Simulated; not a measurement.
Consider the redistribution: `BC[SiH2]SC` + `CB(Cl)CF` → `BCB(C)Cl` + `CS[SiH2]CF`.

Isolated molecules relaxed with PBE0-D4/def2-TZVP; ΔE leaves out vibrations. CCSD(T)/CBS adds triple-zeta CCSD(T) − MP2 to the extrapolated MP2 energy (def2 sets, frozen cores). Functionals use def2-TZVPP. B3LYP here is the variant with VWN-RPA as its local correlation; programs differ in this. Each species was taken in one conformer, which may not be the lowest. Close contacts that the SMILES don't draw, and that count in the energies: S···B 2.10 Å in `BC[SiH2]SC`.

`BC[SiH2]SC`:

Z-matrix (Å, degrees):
```
B
Si 1 2.481
S 1 2.103 2 56.5
C 1 1.639 2 47.6 3 151.0
H 1 1.204 2 143.1 3 67.4
H 1 1.208 2 99.9 3 -95.1
H 2 1.490 1 143.7 3 -71.0
H 2 1.482 1 105.6 3 97.7
C 3 1.810 1 101.3 2 96.0
H 4 1.091 1 114.0 2 118.3
H 4 1.092 1 114.1 2 -115.8
H 9 1.089 3 109.8 1 -155.3
H 9 1.089 3 107.1 1 85.5
H 9 1.089 3 110.9 1 -33.2
```

`CB(Cl)CF`:

Cartesian coordinates in Å:
```
C -1.307 0.431 -0.250
B -0.160 -0.489 0.231
Cl -0.477 -2.040 1.002
C 1.358 -0.122 0.086
F 1.560 1.110 -0.521
H -1.268 1.365 0.325
H -1.131 0.735 -1.287
H -2.303 0.000 -0.155
H 1.883 -0.886 -0.502
H 1.845 -0.104 1.070
```

`BCB(C)Cl`:

```xyz
12

B     0.551    0.851   -1.518
C     1.125    0.078   -0.301
B    -0.056   -0.755    0.297
C    -1.159   -0.163    1.224
Cl   -0.144   -2.475   -0.104
H     0.846    0.552   -2.638
H    -0.231    1.742   -1.348
H     1.365    0.821    0.473
H     1.984   -0.544   -0.548
H    -1.189    0.928    1.212
H    -2.152   -0.558    0.997
H    -0.939   -0.476    2.253
```

`CS[SiH2]CF`:

```xyz
12

C    -0.415   -1.542   -1.300
S    -1.604   -0.805   -0.137
Si   -0.267    0.166    1.190
C     0.617    1.644    0.398
F     1.429    1.220   -0.653
H     0.274   -2.207   -0.779
H    -1.000   -2.125   -2.011
H     0.141   -0.774   -1.833
H     0.768   -0.785    1.679
H    -1.090    0.681    2.315
H    -0.103    2.366    0.001
H     1.251    2.161    1.128
```

```
             level  ΔE (kJ/mol)  difference from CCSD(T)/CBS
            PBE-D4         35.7                         17.3
         r2SCAN-D4         27.1                          8.7
           PBE0-D4         31.6                         13.2
          B3LYP-D4         11.2                         -7.2
           ωB97X-V         17.4                         -1.0
           ωB97M-V         21.6                          3.2
            B2PLYP         10.4                         -8.0
               PBE         31.4                         13.0
            r2SCAN         26.4                          8.0
              PBE0         28.3                          9.9
             B3LYP          4.0                        -14.4
     HF/def2-TZVPP        -30.7                        -49.1
    MP2/def2-TZVPP         26.0                          7.6
SCS-MP2/def2-TZVPP         14.6                         -3.8
   CCSD/def2-TZVPP         11.0                         -7.4
CCSD(T)/def2-TZVPP         18.3                         -0.1
     HF/def2-QZVPP        -31.3                        -49.7
    MP2/def2-QZVPP         25.8                          7.4
SCS-MP2/def2-QZVPP         14.1                         -4.3
      HF/CBS(def2)        -31.4                        -49.8
     MP2/CBS(def2)         26.0                          7.6
    CCSD/CBS(def2)         11.0                         -7.4
       CCSD(T)/CBS         18.4                            0
```

Largest T1 diagnostic among the species: 0.011.

From PBE to PBE0 (25 % exact exchange), in def2-TZVPP and without D4, ΔE moves by −3.2 kJ/mol. The D4 term adds +7.2 kJ/mol with B3LYP and +3.4 kJ/mol with PBE0; it sums over pairs of atoms, weighted by their polarisabilities, and B3LYP, whose exchange is more repulsive, gets the larger term.

CCSD(T)/CBS has its own doubt, a few kJ/mol and more with outer-core shells, so smaller differences from it don't rank the levels.

Wall times of runs on species here (10 to 14 atoms): PBE-D4/def2-TZVPP single point (4 runs), 1.6 to 3.3 s each; r2SCAN-D4/def2-TZVPP single point (4 runs), 2.8 to 6 s each; wB97X-V/def2-TZVPP single point (4 runs), 4.8 to 9.5 s each; wB97M-V/def2-TZVPP single point (4 runs), 7 to 14 s each; PBE0-D4/def2-TZVP relaxation (4 runs), 30 to 60 s each; CCSD(T)/def2-TZVPP single point (4 runs), 86 s to 7 min each. They ran on 4 threads of Arm Neoverse V1 or Intel Xeon Platinum 8488C. The hosts were shared with other jobs. The program was a development build.
